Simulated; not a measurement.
# A barrier at the coupled-cluster level

Start structure (C₂H₁₁AsSi, singlet), relaxed at PBE0-D4/def2-TZVP:

Si1  (-0.392, -0.606, -0.217)
H2  (0.728, -0.621, 0.770)
C3  (-1.565, 0.794, 0.184)
C4  (-1.261, -2.264, -0.186)
H5  (0.214, -0.388, -1.562)
H6  (2.926, 1.569, 1.420)
As7  (2.404, 2.074, 0.084)
H8  (-1.042, 1.752, 0.161)
H9  (-2.383, 0.835, -0.539)
H10  (-1.998, 0.666, 1.179)
H11  (-1.690, -2.460, 0.800)
H12  (-2.071, -2.293, -0.918)
H13  (-0.567, -3.076, -0.419)
H14  (3.569, 3.042, -0.074)
H15  (3.128, 0.978, -0.682)
(Å)

The step: C₂H₈Si (C[SiH2]C) + AsH₃ → C₂H₉AsSi ([CH3][SiH]([CH3])[AsH2]) + H₂; bonds formed: Si1–As7, H2–H6; bonds broken: Si1–H2, H6–As7. Basis: def2-TZVPP and def2-QZVPP; cores frozen in the correlated methods. Filled d shells of the heavier atoms are correlated. The def2 sets are not built for correlating such inner shells, so the correlated values are less sure here. Extrapolation: Hartree–Fock as exp(−7.88 √X), correlation as X^−2.97. Energies below are by CCSD(T) at an estimated basis limit (MP2 extrapolated from triple and quadruple zeta, plus CCSD(T) − MP2 in triple zeta).

(1) What are the electronic barrier and the energy of the step, from the start structure to the end structure? (Judge from chemistry; the value comes from the calculation.)

T1 diagnostic: at most 0.011.

Results:

(1) By the calculation: Barrier 61.25 kcal/mol; step energy -2.41 kcal/mol (downhill); reverse barrier, their difference, 63.66 kcal/mol. Barrier and step energy count from the start structure, the reverse barrier from the end structure.

The saddle point: One imaginary mode of 1333i cm⁻¹.
```
   pair  start (Å)  saddle (Å)  end (Å)
Si1–As7       3.88        2.72     2.37
  H2–H6       3.17        1.04     0.75
 Si1–H2       1.49        1.79     4.17
 H6–As7       1.52        1.74     3.32
```

Zero-point energy (harmonic, PBE0-D4): ZPE is 70.77 kcal/mol at the start and 69.05 kcal/mol at the saddle, so the barrier goes from 61.25 to 59.53 kcal/mol.

Labels in which every atom is bracketed show which atoms are joined, not bond orders.

For scale, one of the runs: CCSD(T)/def2-TZVPP, 306 basis functions, launched by `dft run in.yaml --threads 8 --pin off --events-out ev --progress --plain --max-ram 19148MiB`. Time: 4.6 min of wall clock on 8 CPU threads of an Intel Xeon; the host was shared. Peak host memory: 10 GiB.
